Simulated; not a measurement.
Reactions of silicon tetrachloride (`Cl[Si](Cl)(Cl)Cl`).

Isolated molecules relaxed with PBE0-D4/def2-TZVP; ΔE leaves out vibrations. CCSD(T)/CBS is the MP2 limit (def2-TZVPP, def2-QZVPP) plus CCSD(T) − MP2 in def2-TZVPP, frozen cores. This one scheme is used for every species. Functionals use def2-TZVPP. Elements past krypton have def2 core potentials. For In, Sn, Te outer-core shells are correlated without core-valence functions, which leaves a few kJ/mol of doubt a bond. Each species was taken in one conformer, which may not be the lowest.

```tsv
reaction	CCSD/CBS(def2) (kJ/mol)	r2SCAN-D4 (kJ/mol)	ωB97M-V (kJ/mol)	CCSD(T)/CBS(def2) (kJ/mol)
`Cl[Si](Cl)(Cl)Cl` + BH₃ → `B[Si](Cl)(Cl)Cl` + HCl	100	99	105	100
`Cl[Si](Cl)(Cl)Cl` + `ClC[TeH]` → `Cl[Si](Cl)(Cl)[TeH]` + `ClCCl`	62	58	62	61
`Cl[Si](Cl)(Cl)Cl` + `[CH3][In]([SH])[Cl]` → `C[Si](Cl)(Cl)Cl` + `[SH][In]([Cl])[Cl]`	-44	-44	-43	-42
`Cl[Si](Cl)(Cl)Cl` + `CC(C)N` → `CC(C)N[Si](Cl)(Cl)Cl` + HCl	12	16	13	12
`Cl[Si](Cl)(Cl)Cl` + `C=CSC(F)(F)F` → `C=CS[Si](Cl)(Cl)Cl` + `FC(F)(F)Cl`	54	51	53	52
`Cl[Si](Cl)(Cl)Cl` + `OC(F)B(F)F` → `FB(F)[Si](Cl)(Cl)Cl` + `OC(F)Cl`	144	131	140	140
`Cl[Si](Cl)(Cl)Cl` + `[SnH4]` → `Cl[Si](Cl)(Cl)[SnH3]` + HCl	60	67	69	59
`Cl[Si](Cl)(Cl)Cl` + `C=CS` → `C=CS[Si](Cl)(Cl)Cl` + HCl	38	36	38	33
`Cl[Si](Cl)(Cl)Cl` + CH₃NH₂ → `CN[Si](Cl)(Cl)Cl` + HCl	14	17	15	14
```

Largest T1 diagnostic: 0.013, for `[SnH4]`.

Wall times of runs on species here: PBE0-D4/def2-TZVP vibrational analysis (21 runs), 1.5 s to 6.9 min each. They ran on 2 to 8 threads of various AMD EPYC, Arm Neoverse and Intel Xeon processors (where recorded), plus one NVIDIA H100 GPU for one of the runs. Some shared hosts and GPUs; development build.
